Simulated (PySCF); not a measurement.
Fm⁸⁶⁺: ionisation energy

Fm⁸⁶⁺ [Ne] 3s2 3p2 (3P) → Fm⁸⁷⁺ [Ne] 3s2 3p1 (2P), as a difference of total energies. All numbers are calculated (PySCF 2.14, the spin-free X2C one-electron Hamiltonian (Gaussian nucleus), in an even-tempered Gaussian basis (16 s from 33 bohr⁻², ratio 2.5; 13 p from 43 bohr⁻², ratio 2.5; 4 d from 160 bohr⁻², ratio 2.7; 4 f from 240 bohr⁻², ratio 2.7)). Correlated levels: outer shells: 1s2 frozen; virtual orbitals above 40 to 60 times the deepest correlated orbital energy dropped. The calculations carry no spin-orbit coupling.

| method | ionisation energy (eV) |
| --- | --- |
| UHF | 13063.1 |
| LDA | 13062.7 |
| PBE | 13065.3 |
| PBE0 | 13065.1 |
| r2SCAN | 13066.6 |
| TPSS | 13065.8 |
| r2SCANh | 13066.4 |
| MP2 (outer shells) | 13064.1 |
| SCS-MP2 (outer shells) | 13063.9 |

Spin-orbit coupling is strong in these open shells (close to jj coupling). The scalar numbers leave it out and a first-order estimate fails, so it can dominate the gap to the real levels.

Breit and QED terms and the two-electron picture change are absent.

For comparison: 14180 ± 240 eV (theoretical estimate listed by NIST; NIST Atomic Spectra Database, ionization energies).
